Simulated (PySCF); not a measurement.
# Structure and vertical S1–T1 gap

Computed with TDA wB97X-D/def2-SVPD excited states, vertical, gas phase in PySCF 2.14.0. Geometry: GFN2-xTB.

Each molecule in one low-energy conformer.

How does the vertical S1–T1 gap change along this series?
- C=Cc1cc1=O (H replaced by vinyl)
- Nc1cc1=O (H replaced by NH2)
- O=c1cc1[SiH3] (H replaced by SiH3)
- C#Cc1cc1=O (H replaced by ethynyl)


```
     molecule  S1 (eV)      S1 from  f(S1)  T1 (eV)        T1 from  S1 − T1 (eV)  S0–T1 spin-orbit coupling (cm⁻¹)  S1–T1 spin-orbit coupling (cm⁻¹)
   C=Cc1cc1=O     3.80    HOMO→LUMO  0.001     3.47    HOMO−1→LUMO          0.33                              0.17                             14.84
     Nc1cc1=O     5.40  HOMO→LUMO+1  0.001     4.89  HOMO−1→LUMO+1          0.50                              0.23                             22.08
O=c1cc1[SiH3]     3.87    HOMO→LUMO  0.000     3.48      HOMO→LUMO          0.39                             12.42                              0.39
   C#Cc1cc1=O     3.62    HOMO→LUMO  0.001     3.28      HOMO→LUMO          0.34                             13.72                              0.23
```
The vertical S1–T1 gap is lowest for C=Cc1cc1=O and highest for Nc1cc1=O.

Run times: 4 timed runs behind this (inputs of 8 to 10 atoms) needed 10 to 17 s of wall time each, on one thread of AMD EPYC 7R43 or Arm Neoverse V1. The hosts were shared, so the times are rough.
